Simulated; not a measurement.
Method: non-relativistic Kohn-Sham, LDA (Slater exchange, Perdew-Wang correlation), spin-unpolarised, spherical densities, point nucleus; computed with a radial shooting solver on a logarithmic mesh with Libxc functionals. Response by self-consistent Sternheimer equations with the Hartree and adiabatic LDA kernel. For heavy and open-shell atoms this level of theory can miss by tens of per cent. Rank Ga, Pd+, Yb, Tm2+, Ra+, Lu (NIST ground configurations) by static dipole polarisability, largest first.

Answer. Yb 167.1, Ra+ 149.2, Lu 138.6, Ga 62.73, Pd+ 11.62, Tm2+ 6.738 bohr^3.

Time and hardware: 6 timed runs behind this took 0.88 to 7 s of wall time each (median 1.5 s), on one thread (processor not recorded).
